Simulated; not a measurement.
`C[Si@@H]1N[C@H]1F` + `[OH][Ti]([Cl])([Cl])[Cl]` → `C[O][Ti]([Cl])([Cl])[Cl]` + `FC1N[SiH2]1` at 700 K and 1 bar (substitution at a C–Si bond).

Gas-phase electronic energies from the program, PBE0-D4/def2-TZVP geometries. CCSD(T)/CBS is the MP2 limit (def2-TZVPP, def2-QZVPP) plus CCSD(T) − MP2 in def2-TZVPP, frozen cores. For Ti outer-core shells are correlated without core-valence functions, which leaves a few kJ/mol of doubt a bond. Scalar relativity is left out up to krypton. One conformer a species, not always the lowest.

```tsv
species	CCSD(T)/CBS energy (Eh)	H − E (kJ/mol)	S (J/(mol·K))
`C[Si@@H]1N[C@H]1F`	-523.26078	287.6	450.8
`[OH][Ti]([Cl])([Cl])[Cl]`	-2304.28409	114.0	483.1
`C[O][Ti]([Cl])([Cl])[Cl]`	-2343.53403	205.9	540.1
`FC1N[SiH2]1`	-483.98117	192.7	379.0
```

H − E and S are ideal-gas, rigid-rotor, harmonic terms from PBE0-D4/def2-TZVP, for one conformer and one mirror image of each species. 1 Eh = 2625.50 kJ/mol, R = 8.31446 J/(mol·K).

**Question.** By hand: ΔE, ΔH, ΔS and ΔG.

**Answer.** ΔE = (-2343.53403) + (-483.98117) − (-523.26078) − (-2304.28409) = 0.02967 Eh = 77.9 kJ/mol. Δ(H − E) = 205.9 + 192.7 − 287.6 − 114.0 = -3.0, so ΔH = 74.9 kJ/mol. ΔS = 540.1 + 379.0 − 450.8 − 483.1 = -14.8 J/(mol·K). ΔG = 74.9 − 700 × (-14.8)/1000 = 85.3 kJ/mol.

**Question.** By hand: the equilibrium constant, and the temperature at which ΔG would vanish if ΔH and ΔS stayed fixed.

**Answer.** log₁₀ K = −ΔG/(RT ln 10) = -6.4. ΔH and −TΔS have one sign here, so there is no such temperature.

The number of gas molecules stays the same, so ΔS is small and ΔH decides. A doubt of 5 kJ/mol in ΔE shifts log₁₀ K by 0.4 here. Other conformers and mirror images would add mixing entropy, several J/(mol·K) or more a flexible species. Modes under 60 cm⁻¹, often nearly free rotors, make the harmonic entropy too high. These are equilibria of isolated gas molecules and say nothing of rates. Largest T1 diagnostic: 0.024 (customary marks: 0.02 for closed shells, 0.045 for open ones).

Wall-clock times of runs on species here (6 to 11 atoms): PBE0-D4/def2-TZVPP single point (4 runs), 1.4 to 3.7 s each; MP2/def2-QZVPP single point (4 runs), 12 to 17 s each; PBE0-D4/def2-TZVP relaxation (4 runs), 23 to 71 s each; CCSD(T)/def2-TZVPP single point (4 runs), 55 s to 5.6 min each; PBE0-D4/def2-TZVP vibrational analysis (4 runs), 77 s to 2.6 min each. They ran on 2 to 8 threads of various Arm Neoverse and Intel Xeon processors. The hosts were shared with other jobs. The program was a development build.
